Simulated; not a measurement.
Results of a calculation; reference values are marked as such.
Q: Ra41+, configuration [Kr] 4d10 4f1. Code: a radial shooting solver on a logarithmic mesh with Libxc functionals. Model: non-relativistic Kohn-Sham, LB94 model potential, spin-polarised, spherical densities, point nucleus; open shells are filled with parallel spins first (spin-orbit coupling, left out, can overturn this in heavy ions); relativity is left out, which matters for an element this heavy. Some entries of the table are withheld. Estimate them.

orbital  occ.  eigenvalue (hartree)  <r^2> (bohr^2)  r(max) (bohr)
1s down     1             -3437.169       0.0003941        0.01141
1s up       1             -3437.169       0.0003941        0.01141
2s down     1             -643.7842        0.006073        0.06180
2s up       1             -643.7810        0.006073        0.06180
2p down     3             -624.2075        0.004462        0.04784
2p up       3             -624.2053        0.004462        0.04784
3s up       1             -206.9957         0.03618         0.1670
3s down     1             -206.9789         0.03616         0.1670
3p up       3             -197.6406         0.03304         0.1566
3p down     3             -197.6278         0.03302         0.1566
3d up       5             -180.1705         0.02510         0.1223
3d down     5             -180.1662         0.02509         0.1223
4s up       1             -90.93711          0.1465            (1)
4s down     1             -90.86003          0.1466            (2)
4p up       3             -86.66622          0.1447         0.3482
4p down     3             -86.58803          0.1449         0.3483
4d up       5             -78.91024          0.1375         0.3319
4d down     5             -78.82987          0.1376         0.3319
4f up       1             -69.07188          0.1145         0.2705
4f down     0             -68.99659          0.1145         0.2703

A: 
(1) 4s up r(max) (bohr): 0.3529
(2) 4s down r(max) (bohr): 0.3530

Time and hardware: the run behind this took 0.26 s of wall time on one thread (processor not recorded).
